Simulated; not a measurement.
Results of a calculation; reference values are marked as such.
Species: Sm+. Configuration: [Xe] 4f6 6s1 (the NIST ground configuration). Level of theory: Dirac Kohn-Sham, PBE, spin-unpolarised, spherical densities, finite nucleus; open shells are shared between the two j in proportion to 2j + 1; Fermi nuclear charge, rms radius 5.0819 fm (a radial shooting solver on a logarithmic mesh with Libxc functionals).

Unscreened Slater integrals over Kohn-Sham orbitals (eV). Large and small components are both included. Empty in this configuration: 5d3/2.

\begin{tabular}{lr}
integral & value \\ \hline
F0(4f7/2,4f7/2) & 25.541 \\
F2(4f7/2,4f7/2) & 11.639 \\
F4(4f7/2,4f7/2) & 7.2108 \\
F6(4f7/2,4f7/2) & 5.1627 \\
F0(4f7/2,6s1/2) & 8.1003 \\
G3(4f7/2,6s1/2) & 0.36710 \\
F0(4f7/2,4f5/2) & 25.751 \\
F2(4f7/2,4f5/2) & 11.750 \\
F4(4f7/2,4f5/2) & 7.2822 \\
G2(4f7/2,4f5/2) & 11.728 \\
G4(4f7/2,4f5/2) & 7.2697 \\
G6(4f7/2,4f5/2) & 5.2057 \\
F0(4f7/2,5p3/2) & 17.094 \\
F2(4f7/2,5p3/2) & 6.1247 \\
G2(4f7/2,5p3/2) & 3.5725 \\
G4(4f7/2,5p3/2) & 2.6656 \\
F0(4f7/2,5d3/2) & 11.525 \\
F2(4f7/2,5d3/2) & 2.8905 \\
G3(4f7/2,5d3/2) & 1.2631 \\
G5(4f7/2,5d3/2) & 0.92542 \\
F0(6s1/2,6s1/2) & 6.2656 \\
F0(6s1/2,4f5/2) & 8.1104 \\
G3(6s1/2,4f5/2) & 0.35422 \\
F0(6s1/2,5p3/2) & 7.7611 \\
G1(6s1/2,5p3/2) & 0.64625 \\
F0(6s1/2,5d3/2) & 7.0769 \\
G2(6s1/2,5d3/2) & 2.3553 \\
F0(4f5/2,4f5/2) & 25.965 \\
F2(4f5/2,4f5/2) & 11.864 \\
F4(4f5/2,4f5/2) & 7.3560 \\
F0(4f5/2,5p3/2) & 17.163 \\
F2(4f5/2,5p3/2) & 6.0939 \\
G2(4f5/2,5p3/2) & 3.5047 \\
G4(4f5/2,5p3/2) & 2.6239 \\
F0(4f5/2,5d3/2) & 11.550 \\
F2(4f5/2,5d3/2) & 2.8525 \\
G1(4f5/2,5d3/2) & 1.6890 \\
G3(4f5/2,5d3/2) & 1.2247 \\
F0(5p3/2,5p3/2) & 14.539 \\
F2(5p3/2,5p3/2) & 7.8078 \\
F0(5p3/2,5d3/2) & 10.720 \\
F2(5p3/2,5d3/2) & 4.8474 \\
G1(5p3/2,5d3/2) & 5.5454 \\
G3(5p3/2,5d3/2) & 3.3762 \\
F0(5d3/2,5d3/2) & 8.8762 \\
F2(5d3/2,5d3/2) & 4.4431 \\
\end{tabular}

The run behind this took 0.25 s of wall time on one thread (processor not recorded).
